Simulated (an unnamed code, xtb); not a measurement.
## Two structures of GeH5NP

Structure X is a doublet given by its coordinates and structure Y is `[NH2][GeH][PH2]`, a doublet. Both are isolated molecules in the gas phase, relaxed with B3LYP-D3(BJ)/def2-SVP; the shapes shown needn't be the lowest conformers.

X (Å):

```xyz
8

Ge   -0.4151   -0.1031   -1.0903
N    -1.1419   -0.7634    0.9426
P     1.0874   -2.0080   -0.9643
H    -2.1353   -1.0024    0.9395
H    -0.9916   -0.0496    1.6581
H    -0.6071   -1.5990    1.1988
H     2.3007   -1.3582   -1.3504
H     0.8504   -2.5623   -2.2605
```

Close contacts (Å): Ge1–N2 2.26, Ge1–P3 2.43, N2–H4 1.02, N2–H5 1.02, N2–H6 1.02, P3–H7 1.43, P3–H8 1.43.

Y (Å):

```yaml
atoms:
  - { symbol: Ge, position_ang: [0.0139, -2.0259, -0.2907] }
  - { symbol: N, position_ang: [-1.5546, -1.1876, -0.8287] }
  - { symbol: P, position_ang: [1.4183, -0.2600, 0.4744] }
  - { symbol: H, position_ang: [-2.1192, -1.6798, -1.5191] }
  - { symbol: H, position_ang: [-2.1590, -0.8171, -0.0978] }
  - { symbol: H, position_ang: [2.2772, -1.1187, 1.2299] }
  - { symbol: H, position_ang: [0.6007, 0.0488, 1.6071] }
  - { symbol: H, position_ang: [0.6050, -2.5259, -1.6559] }
```

Energies in hartree; the thermal terms are from B3LYP-D3(BJ)/def2-SVP harmonic frequencies (ideal gas, rigid rotor, one conformer each, 298.15 K, 1 atm) and include the zero-point energy:

|  | X | Y |
| --- | --- | --- |
| E, CCSD(T)/def2-SVP | −2473.601877 | −2473.596962 |
| E, MP2/def2-SVP | −2473.548199 | −2473.545070 |
| E, MP2/def2-TZVPP | −2474.099781 | −2474.102795 |
| zero-point energy | 0.054634 | 0.049761 |
| H(298 K) − E | 0.062169 | 0.056907 |
| G(298 K) − E | 0.022629 | 0.018761 |

**Question.** Correct the CCSD(T) difference for the basis set by the MP2 change, then work out ΔE, ΔE₀, ΔH and ΔG for X → Y in kJ/mol (1 Eh = 2625.50 kJ/mol) and the equilibrium ratio [Y]/[X].

**Answer.** 1. Differences Y − X: CCSD(T) +0.004915, MP2 in the small set +0.003129, MP2 in the large set −0.003014 Eh.
2. ΔE = +0.004915 + (−0.003014 − (+0.003129)) = −0.001228 Eh = −3.22 kJ/mol.
3. ΔE₀ = ΔE + ΔZPE = −0.001228 + (−0.004873) Eh = −16.02 kJ/mol.
4. ΔH = ΔE + (−0.005262) Eh = −17.04 kJ/mol.
5. ΔG = ΔE + (−0.003868) Eh = −13.38 kJ/mol, so ΔS = (ΔH − ΔG)/T = −12.3 J/(mol K).
6. kT = 0.9442 mEh, so K = [Y]/[X] = exp(−ΔG/kT) = exp(+5.40) ≈ 220.

The sums favour Y, but ΔE leans on the basis-set step (CCSD(T) alone has the other sign or is under 1 kcal/mol), so the order isn't settled. An error of 4 kJ/mol in ΔG would change K by a factor of 5. The basis-set step is large, which makes the value less sure. Mirror images and further conformers aren't counted.

Other levels gave ΔE = −64.1 (GFN2-xTB); −125.5 (HF/STO-3G, GFN2-xTB geometries); +3.2 (r2SCAN-D4/def2-SVP, GFN2-xTB geometries); +14.7 (B3LYP-D3(BJ)/def2-SVP); +18.6 (HF/def2-SVP); +8.2 (MP2/def2-SVP); +12.9 (CCSD(T)/def2-SVP) kJ/mol. Open shells are spin-unrestricted. The correlated steps freeze 15 core orbitals; the filled d shell of Ge is correlated, in a basis made for valence electrons. Programs: unnamed code, xtb 6.7.1.

Wall time of the runs with 8 atoms in the input: unnamed code (12 runs), 0.16 to 54 s each. They ran on 2 threads of Intel Xeon 6975P-C (Granite Rapids). Each time covers all that its run computed. The hosts were shared, so the times are rough. The unnamed code was a development build.
